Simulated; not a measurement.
C₆H₁₅InO (`C[CH](C)[In]([OH])[CH](C)C`). Charge 0, multiplicity 1. In: def2 effective core potential. All single points use the PBE0-D4/def2-TZVP geometry. It is one conformer, not always the lowest.

```xyz
23

C    -0.274    2.540   -1.787
C     0.689    1.820   -0.855
C     1.068    2.685    0.340
In   -0.126   -0.101   -0.225
O    -1.980   -0.424   -0.951
C     0.316   -1.873    0.946
C     0.427   -3.076    0.019
C    -0.777   -2.077    1.988
H     0.151    3.492   -2.129
H    -0.512    1.951   -2.676
H    -1.219    2.776   -1.288
H     1.602    1.575   -1.409
H     0.197    2.935    0.954
H     1.801    2.200    0.991
H     1.504    3.636    0.010
H    -2.314    0.279   -1.513
H     1.274   -1.716    1.450
H     1.248   -2.981   -0.697
H     0.606   -3.992    0.597
H    -0.494   -3.229   -0.550
H    -0.821   -1.260    2.714
H    -1.762   -2.158    1.521
H    -0.603   -3.003    2.551
```

Task: What is the dipole moment at PBE/def2-TZVPP? (Best estimate.)

Result: Computed: 2.38 D, with components (2.03, 1.23, 0.21) D in this frame, pointing from negative to positive charge.

Task: And with r2SCAN, B3LYP, ωB97M-V? (Estimate.)

Result: the program gave: r2SCAN 2.48 D, B3LYP 2.57 D, ωB97M-V 2.60 D.

Task: Give the Mulliken charges with PBE, B3LYP, ωB97M-V in def2-TZVPP. (Best estimate.)

Result: Computed: 
```tsv
atom	PBE	B3LYP	ωB97M-V
C1	-0.29	-0.29	-0.37
C2	-0.11	-0.15	-0.24
C3	-0.29	-0.29	-0.34
In4	0.59	0.72	0.68
O5	-0.51	-0.56	-0.54
C6	-0.13	-0.16	-0.25
C7	-0.30	-0.31	-0.35
C8	-0.29	-0.30	-0.35
H9	0.07	0.08	0.11
H10	0.09	0.09	0.12
H11	0.09	0.08	0.12
H12	0.07	0.07	0.12
H13	0.09	0.08	0.11
H14	0.09	0.09	0.11
H15	0.07	0.08	0.11
H16	0.16	0.16	0.15
H17	0.08	0.08	0.12
H18	0.08	0.08	0.11
H19	0.07	0.07	0.10
H20	0.12	0.11	0.14
H21	0.08	0.08	0.10
H22	0.12	0.12	0.14
H23	0.07	0.07	0.10
```

B3LYP here is the variant with VWN-RPA as its local correlation; programs differ in this.

Wall times of runs on this molecule (23 atoms): PBE0-D4/def2-TZVPP single point, 7 s; wB97M-V/def2-TZVPP single point, 7 s; B97M-V/def2-TZVPP single point, 7 s; PBE0-D4/def2-TZVP relaxation, 2 min. They ran on one NVIDIA H100 GPU, with 4 threads of AMD EPYC 7R13. The hosts and some GPUs were shared, so the times are rough. The program was a development build.
